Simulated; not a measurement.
All-electron atom: the lanthanum ion La0.25+ in [Xe] 5d(up 0.5, down 0.5) 6s(up 1, down 0.75) (fractional occupations, a model configuration). Method: scalar-relativistic Kohn-Sham, SCAN, spin-polarised, spherical densities, finite nucleus; meta-GGA in the generalised Kohn-Sham scheme; Fermi nuclear charge, rms radius 4.855 fm; computed with a radial shooting solver on a logarithmic mesh with Libxc functionals.

Normalised radial functions P(r) = r R(r), r in bohr:

```
   r/bohr * 5d down (the largest magnitude, 0.619, reaches the edge; | marks zero)
 0.004757                             *
 0.006499                             *
 0.008808                             *
  0.01203                             *
  0.01631                             *
   0.0221                             *
   0.0302                             |*
  0.04092                             |*
  0.05591                             | *
  0.07577                             |   *
   0.1027                             |     *
   0.1403                             |       *
   0.1901                             |      *
   0.2597                             |   *
    0.352                         *   |
   0.4771                  *          |
   0.6518                 *           |
   0.8833                          *  |
    1.207                             |          *
    1.635                             |                      *
    2.234                             |                          *
    3.028                             |                       *
    4.104                             |                *
    5.607                             |        *
    7.598                             |  *
    10.38                             |*
    14.07                             *
```

5d down: eigenvalue -4.202 eV, 2 radial nodes at r = 0.306, 0.950 bohr, <r> = 2.96 bohr, 90 % of the charge inside 4.71 bohr.

Timing: the calculation behind this took 0.56 s of wall time on one thread (processor not recorded).
